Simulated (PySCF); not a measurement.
How methods differ on the excitation energy of At

At [Xe] 4f14 5d10 6s2 6p5 (2P) → At [Xe] 4f14 5d10 6s1 6p6 (2S), as a difference of total energies. Calculation: PySCF 2.14, in x2c-TZVPPall; the spin-free X2C one-electron Hamiltonian (Gaussian nucleus). Correlated levels: valence: [Xe] 4f14 5d10 frozen; valence and next inner shell: [Kr] 4d10 4f14 frozen. The calculations carry no spin-orbit coupling.

```tsv
method	excitation energy (cm⁻¹)
UHF	118550
LDA	102130
PBE	101800
PBE0	106200
r2SCAN	104910
B97-3	106190
CAM-B3LYP	108280
wB97X-V	108980
ROHF	119140
MP2 (valence)	105540
SCS-MP2 (valence)	103870
MP2 (valence and next inner shell)	101580
SCS-MP2 (valence and next inner shell)	100360
```

A first-order spin-orbit estimate (lowest level to lowest level, LS coupling) adds 0.846 eV.

The upper state lies above the first ionisation limit, where it may autoionise and the basis confines it.
